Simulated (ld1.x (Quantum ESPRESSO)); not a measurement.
lead: PAW pseudisation with revPBE, scalar-relativistic reference atom.

ld1.x (Quantum ESPRESSO) 7.5 was run on this input:

```
&input
   title='Pb', zed=82., rel=1, dft='REVPBE', iswitch=3,
   config='[Xe] 4f14 5d10 6s2 6p2',
   nld=2, rlderiv=3.30, eminld=-3.0, emaxld=5.0, deld=0.02
 /
 &inputp
   pseudotype=3, lpaw=.true., tm=.true., lloc=-1, rcloc=1.80,
   nlcc=.false.,
   which_augfun='BESSEL', rmatch_augfun=1.55,
   file_pseudopw='Pb.UPF', file_wfcaegen='ae.wfc', file_wfcncgen='nc.wfc', file_beta='beta', file_chi='chi', file_wfcusgen='us.wfc'
 /
4
6S  1  0   2.00   0.00  1.95  2.25  0.0
6S  1  0   0.00   0.60  1.95  2.25  0.0
6P  2  1   2.00   0.00  2.90  3.05  0.0
6P  2  1   0.00   1.20  2.90  3.05  0.0
 &test
   configts(1)='6s2 6p2'
 /
```

Command:

```bash
ld1.x < Pb.in > Pb.out
```

Resulting log (shortened: banner, matrices, multipoles, cross overlaps and the repeated all-electron block are left out):

```
[... start of the log left out ...]
     s(5P/5P) =  1.000000  <r> =   0.9772  <r2> =    1.0771  r(max) =   0.8876
     s(4D/4D) =  1.000000  <r> =   0.4310  <r2> =    0.2143  r(max) =   0.3890
     s(4F/4F) =  1.000000  <r> =   0.4539  <r2> =    0.2467  r(max) =   0.3520
     s(5D/5D) =  1.000000  <r> =   1.3045  <r2> =    1.9847  r(max) =   1.0707
     s(6S/6S) =  1.000000  <r> =   2.3102  <r2> =    6.0684  r(max) =   1.9754
     s(6P/6P) =  1.000000  <r> =   3.3837  <r2> =   13.4406  r(max) =   2.6665

     ------------------------ End of All-electron run ------------------------

     --------------------- Generating PAW atomic setup --------------------

      Generating local potential from pseudized AE potential:
      Matching radius rcloc =   1.8000

      Local pseudo, rcloc= 1.810 Estimated cut-off energy=     7.71 Ry

      Computing core charge for PAW:

       r > 1.90 : true rho core
       r < 1.90 : rho core = a sin(br)/r    a=   3.70  b=   1.41

      Integrated core pseudo-charge :   6.58
      Wfc-us  6S rcutus= 2.267  Estimated cut-off energy=     9.15 Ry
      Wfc-us  6S rcutus= 2.267  Estimated cut-off energy=    12.44 Ry
      Wfc-us  6P rcutus= 3.060  Estimated cut-off energy=     8.20 Ry
      Wfc-us  6P rcutus= 3.060  Estimated cut-off energy=    13.70 Ry

     Required augmentation: BESSEL   radius:    1.550000
     Suggested rho cutoff for augmentation:  22.45 Ry

 %%%%%%%%%%%%%%%%%%%%%%%%%%%%%%%%%%%%%%%%%%%%%%%%%%%%%%%%%%%%%%%%%%%%%%%%%%%%%%
     Error in routine new_paw_hamiltonian (1):
     negative rho
 %%%%%%%%%%%%%%%%%%%%%%%%%%%%%%%%%%%%%%%%%%%%%%%%%%%%%%%%%%%%%%%%%%%%%%%%%%%%%%

     stopping ...
```

The run stopped because the spherical valence density built from the smooth waves and the augmentation charge turned negative at some radius.

The run took about 0.16 s on one core of a shared server CPU.
